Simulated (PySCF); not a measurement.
# Si2GeH8O

The system: Si2GeH8O, a small molecule; neutral, singlet. The structure, one conformer, was relaxed in the gas phase by PBE0-D3(BJ)/def2-SVP. No frequency run checks that it is a minimum.

SMILES: [SiH3][O][GeH2][SiH3]

```
atom   x (Å)   y (Å)   z (Å)
 Ge1   0.149  -0.785   1.146
 Si2   0.785   1.519   1.177
  O3   0.068  -1.327  -0.555
 Si4  -0.732  -0.803  -1.907
  H5   1.188  -1.705   1.809
  H6  -1.240  -1.012   1.782
  H7  -0.258   2.340   0.491
  H8   0.918   1.979   2.593
  H9   2.091   1.692   0.474
 H10  -0.283   0.574  -2.291
 H11  -2.211  -0.756  -1.677
 H12  -0.437  -1.744  -3.025
```

Shieldings: GIAO PBE0/pcSseg-2. Shifts are against computed references at the same level: H TMS (σ 31.24 ppm), Si TMS (σ 341.3 ppm). Core levels by delta-SCF with SCAN, pcX-2 on the ionised atom and pcseg-1 elsewhere, spin-free X2C (2p3/2 is the spin-free 2p value less a third of a first-order spin-orbit splitting); from the vacuum level, for chosen atoms.

Question: Give the shieldings and core levels atom by atom.

Answer: 
```tsv
atoms	bonded to	σ (ppm)	δ (ppm)	core level (eV)
Ge1	1 O + 1 Si + 2 H	1386.7	-	-
Si2	1 Ge + 3 H	447.0	-105.7	2p3/2 106.77
O3	1 Ge + 1 Si	337.9	-	1s 537.22
Si4	1 O + 3 H	378.1	-36.8	2p3/2 107.24
H5	1 Ge	25.79	5.45	-
H6	1 Ge	25.73	5.52	-
H7 H8 H9	1 Si	27.50	3.75	-
H10 H11 H12	1 Si	26.18	5.07	-
```

Values are those of this one static structure, with the three H of a rotating XH3 group averaged; atoms that internal rotation interchanges would show their mean in an NMR spectrum.

Question: Which of Si2, Si4 holds its core electrons tightest, and by how much against the loosest?

Answer: Si4 (bonded to 1 O + 3 H), by 0.47 eV over Si2 (bonded to 1 Ge + 3 H).

Question: By CAM-B3LYP/def2-SVPD (TDDFT singlets, Tamm-Dancoff triplets, ionisation by delta-SCF), where does absorption start, and what does vertical ionisation take?

Answer: The lowest singlet lies at 6.21 eV (f 0.009), the strongest of the first 6 at 7.48 eV (f 0.190), the lowest triplet at 5.66 eV; vertical ionisation takes 9.94 eV.

Shieldings and excitations lack spin-orbit coupling, which matters at and next to atoms heavier than Zn.

Run times: 3 timed runs behind this (inputs of 12 atoms) took 18 to 75 s of wall time each, on one thread of Arm Neoverse V1. Among them: PBE0/pcSseg-2 NMR shielding, 44 s; TDDFT CAM-B3LYP/def2-SVPD, 75 s. This isn't a like-for-like benchmark. The hosts were shared with other jobs.
